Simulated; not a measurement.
All-electron atom: Er IV in [Xe] 4f(up 6.625, down 4.375) (fractional occupations, a model configuration).

Method: scalar-relativistic Kohn-Sham, PBEsol, spin-polarised, spherical densities, point nucleus; computed with a radial shooting solver on a logarithmic mesh with Libxc functionals.

Energy parts (hartree):
| part | energy |
|---|---|
| total | -13080.5824 |
| kinetic | 14182.6919 |
| electron-nucleus | -32031.0664 |
| Hartree | 5040.2382 |
| exchange-correlation | -272.4461 |

Orbitals (lengths in bohr, moments of r in powers of bohr; r(90%) holds 90 % of the orbital's charge):
1s up: occ. 1; eigenvalue (hartree) -2108.937; <1/r> 77.56; <r^4> 8.646e-07; r(90%) 0.0369; <r> 0.02037
1s down: occ. 1; eigenvalue (hartree) -2108.937; <1/r> 77.56; <r^4> 8.646e-07; r(90%) 0.0369; <r> 0.02037
2s up: occ. 1; eigenvalue (hartree) -355.3208; <1/r> 18.05; <r^4> 0.0001344; r(90%) 0.134; <r> 0.08648
2s down: occ. 1; eigenvalue (hartree) -355.3196; <1/r> 18.05; <r^4> 0.0001344; r(90%) 0.134; <r> 0.08648
2p up: occ. 3; eigenvalue (hartree) -314.4242; <1/r> 16.67; <r^4> 0.0001022; r(90%) 0.125; <r> 0.07673
2p down: occ. 3; eigenvalue (hartree) -314.4233; <1/r> 16.67; <r^4> 0.0001022; r(90%) 0.125; <r> 0.07673
3s up: occ. 1; eigenvalue (hartree) -80.59056; <1/r> 6.654; <r^4> 0.005085; r(90%) 0.331; <r> 0.2255
3s down: occ. 1; eigenvalue (hartree) -80.55321; <1/r> 6.657; <r^4> 0.005079; r(90%) 0.330; <r> 0.2254
3p up: occ. 3; eigenvalue (hartree) -68.15308; <1/r> 6.217; <r^4> 0.005372; r(90%) 0.336; <r> 0.2246
3p down: occ. 3; eigenvalue (hartree) -68.11581; <1/r> 6.219; <r^4> 0.005365; r(90%) 0.336; <r> 0.2246
3d up: occ. 5; eigenvalue (hartree) -52.57936; <1/r> 5.893; <r^4> 0.004216; r(90%) 0.317; <r> 0.2039
3d down: occ. 5; eigenvalue (hartree) -52.55074; <1/r> 5.895; <r^4> 0.004208; r(90%) 0.317; <r> 0.2038
4s up: occ. 1; eigenvalue (hartree) -16.90727; <1/r> 2.814; <r^4> 0.1233; r(90%) 0.729; <r> 0.5078
4s down: occ. 1; eigenvalue (hartree) -16.83057; <1/r> 2.814; <r^4> 0.1234; r(90%) 0.730; <r> 0.5079
4p up: occ. 3; eigenvalue (hartree) -12.81213; <1/r> 2.575; <r^4> 0.1629; r(90%) 0.783; <r> 0.5385
4p down: occ. 3; eigenvalue (hartree) -12.73672; <1/r> 2.574; <r^4> 0.1632; r(90%) 0.784; <r> 0.5386
4d up: occ. 5; eigenvalue (hartree) -7.32854; <1/r> 2.277; <r^4> 0.2520; r(90%) 0.875; <r> 0.5821
4d down: occ. 5; eigenvalue (hartree) -7.25463; <1/r> 2.275; <r^4> 0.2533; r(90%) 0.876; <r> 0.5825
4f up: occ. 6.625; eigenvalue (hartree) -1.33491; <1/r> 1.714; <r^4> 1.507; r(90%) 1.30; <r> 0.7616
4f down: occ. 4.375; eigenvalue (hartree) -1.26872; <1/r> 1.700; <r^4> 1.656; r(90%) 1.33; <r> 0.7723
5s up: occ. 1; eigenvalue (hartree) -3.03181; <1/r> 1.083; <r^4> 4.199; r(90%) 1.76; <r> 1.226
5s down: occ. 1; eigenvalue (hartree) -2.99679; <1/r> 1.076; <r^4> 4.283; r(90%) 1.77; <r> 1.231
5p up: occ. 3; eigenvalue (hartree) -2.04871; <1/r> 0.9136; <r^4> 8.099; r(90%) 2.08; <r> 1.427
5p down: occ. 3; eigenvalue (hartree) -2.02338; <1/r> 0.9069; <r^4> 8.310; r(90%) 2.10; <r> 1.436

The highest occupied level is 4f down at -34.524 eV. Spin moment in Bohr magnetons: 2.25. Summed over all electrons, <r^2> = 33.22 bohr^2, which gives a Langevin (diamagnetic) susceptibility term of -26.3 x 10^-6 cm^3/mol.

Cost: the run behind this needed 0.28 s of wall time on one thread (processor not recorded).
